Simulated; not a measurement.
Basis sets compared for [3.6]paracyclophane, `c1cc2ccc1CCCCCCc1ccc(cc1)CCC2`. The state is a singlet with charge 0. Geometry PBE-D4/def2-SVP. The program on 2 threads of AMD EPYC 7R13 on a shared host and a share (18 GiB) of an NVIDIA H100 80GB HBM3; times are rough, and most runs start from earlier orbitals.

```
atom    x (Å)    y (Å)    z (Å)
  C1  -0.6625  -1.9194  -1.6561
  C2  -1.4422  -0.8883  -2.1937
  C3  -0.8450   0.2563  -2.7567
  C4   0.5609   0.3235  -2.7717
  C5   1.3419  -0.7076  -2.2326
  C6   0.7444  -1.8484  -1.6617
  C7   1.5847  -2.9236  -1.0109
  C8   2.1856  -2.4752   0.3362
  C9   1.1413  -1.9859   1.3415
 C10   1.7323  -1.6278   2.7087
 C11   0.7382  -0.9747   3.6839
 C12   0.6054   0.5569   3.5533
 C13   0.0264   1.0872   2.2582
 C14  -1.3558   0.9914   1.9892
 C15  -1.9112   1.5544   0.8339
 C16  -1.1099   2.2356  -0.1071
 C17   0.2742   2.2895   0.1385
 C18   0.8315   1.7288   1.2980
 C19  -1.7386   2.9717  -1.2747
 C20  -2.5432   2.1361  -2.2886
 C21  -1.6987   1.3690  -3.3224
 H22  -1.1545  -2.8020  -1.2161
 H23  -2.5410  -0.9754  -2.1778
 H24   1.0529   1.2066  -3.2113
 H25   2.4410  -0.6252  -2.2545
 H26   2.4073  -3.2280  -1.6937
 H27   0.9590  -3.8274  -0.8489
 H28   2.9210  -1.6589   0.1548
 H29   2.7688  -3.3180   0.7706
 H30   0.6117  -1.1080   0.9171
 H31   0.3604  -2.7689   1.4789
 H32   2.6045  -0.9482   2.5687
 H33   2.1509  -2.5495   3.1701
 H34  -0.2626  -1.4483   3.5677
 H35   1.0512  -1.1891   4.7283
 H36  -0.0272   0.9204   4.3925
 H37   1.6084   1.0101   3.7085
 H38  -2.0146   0.4935   2.7198
 H39  -3.0008   1.4945   0.6765
 H40   0.9291   2.8018  -0.5846
 H41   1.9168   1.8110   1.4724
 H42  -2.4230   3.7404  -0.8521
 H43  -0.9506   3.5396  -1.8149
 H44  -3.2229   2.8190  -2.8422
 H45  -3.2070   1.4271  -1.7464
 H46  -2.3884   0.9429  -4.0838
 H47  -1.0503   2.0903  -3.8649
```

Single mean-field runs in def2-SVP, def2-TZVP are fitted with def2-universal-jkfit.

Binding counts from free atoms (C triplet, H doublet) in the same basis, without a counterpoise term.

```
           level  functions  energy (Eh)  HOMO (eV)  LUMO (eV)  binding per atom (eV)  wall time
 PBE-D4/def2-SVP        424    -814.3042      -5.32      -1.09                   4.96        6 s
PBE0-D4/def2-SVP        424    -814.4208      -6.27      -0.23                   4.89        7 s
```

(1) Estimate the rows for PBE-D4/def2-TZVP (with forces), PBE0-D4/def2-TZVP.

Answers

(1) 
```tsv
level	functions	energy (Eh)	HOMO (eV)	LUMO (eV)	binding per atom (eV)	wall time
PBE-D4/def2-TZVP (with forces)	807	-815.1520	-5.36	-1.24	4.89	9 s
PBE0-D4/def2-TZVP	807	-815.2550	-6.27	-0.37	4.81	7 s
```
